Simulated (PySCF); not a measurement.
Open-shell species derived from `C#CC1=C(F)CC=C1`. All by UKS B3LYP (pcH-1 on C F H) in PySCF, non-relativistic with spin–orbit coupling as a perturbation, on GFN2-xTB geometries; isolated species, one conformer each; SCF stability not tested. Couplings are magnitudes for isotopes of over 50 % abundance, averaged over nuclei equivalent by connectivity (but not across a short bond from an atom whose three angles sum to over 350°); populations are Mulliken's. The geometries weren't refined by DFT: couplings that depend on bond lengths, twists or pyramidal angles can differ widely from those at the functional's own minimum.

```
            species                change   ⟨S²⟩      g1      g2      g3         largest spin population on                                                          largest couplings
 C#CC1=C(F)[CH]C=C1  H removed from sp3 C  0.777  2.0021  2.0030  2.0037  carbon bonded to 2 C and H (0.50)  1 × 19F 46 MHz, 1 × 1H 33 MHz, 1 × 1H 23 MHz, 1 × 1H 7 MHz, and 1 smaller
  C#CC1=C(F)CC=[C]1  H removed from sp2 C  0.761  2.0015  2.0022  2.0028        carbon bonded to 2 C (1.02)                                1 × 1H 46 MHz, 1 × 19F 19 MHz, 2 × 1H 3 MHz
C#C[C@@H]1C=CC[C]1F      H added to sp2 C  0.754  2.0020  2.0040  2.0046  carbon bonded to 2 C and F (0.90)               1 × 19F 179 MHz, 1 × 1H 98 MHz, 1 × 1H 74 MHz, 1 × 1H 69 MHz
  C#CC1=C(F)C[C]=C1  H removed from sp2 C  0.764  2.0011  2.0020  2.0031        carbon bonded to 2 C (1.02)                  1 × 1H 46 MHz, 1 × 19F 16 MHz, 2 × 1H 7 MHz, 1 × 1H 3 MHz
```

Problem. Predict the same entries for `C#C[C]1C=CC[C@H]1F` [radical] (H added to sp2 C).

Solution. ⟨S²⟩: 0.780; g1: 2.0019; g2: 2.0028; g3: 2.0029; largest spin population on: carbon bonded to 3 C (0.54); largest couplings: 1 × 19F 144 MHz, 1 × 1H 40 MHz, 1 × 1H 40 MHz, 1 × 1H 39 MHz, and 3 smaller. The Mulliken spin populations are largest on C3 (+0.54), C5 (+0.51), C1 (+0.38) and C4 (-0.21). Three atoms exceed +0.15. The angles at C3 add up to 360.0°, so it is planar. (Numbering: [CH:1]#[C:2][C:3]1[CH:4]=[CH:5][CH2:6][C@H:7]1[F:8] (hydrogens: H9 on C1; H10 on C4; H11 on C5; H12, H13 on C6; H14 on C7).)

Problem. How many first-order lines does each doublet give under fast tumbling, over what width, and where is its centre at 9.5 GHz?

Solution. 
```json
{"species": "C#C[C]1C=CC[C@H]1F", "lines": "128", "width (mT)": "12.0", "centre (mT)": "338.95"}
{"species": "C#CC1=C(F)[CH]C=C1", "lines": "32", "width (mT)": "4.0", "centre (mT)": "338.88"}
{"species": "C#CC1=C(F)CC=[C]1", "lines": "12", "width (mT)": "2.5", "centre (mT)": "339.01"}
{"species": "C#C[C@@H]1C=CC[C]1F", "lines": "16", "width (mT)": "15.0", "centre (mT)": "338.78"}
{"species": "C#CC1=C(F)C[C]=C1", "lines": "24", "width (mT)": "2.8", "centre (mT)": "339.03"}
```

Splittings under 0.05 mT aren't counted.

The drawing needn't show where the spin sits: the atom drawn as the radical centre holds a spin population of 0.54 in C#C[C]1C=CC[C@H]1F and -0.10 in C#CC1=C(F)[CH]C=C1.

Timing: 5 timed runs behind this (inputs of 12 to 14 atoms) took 46 to 63 s of wall time each (median 49 s), on one thread of Arm Neoverse V1 or Arm Neoverse V2. The hosts were shared with other jobs.
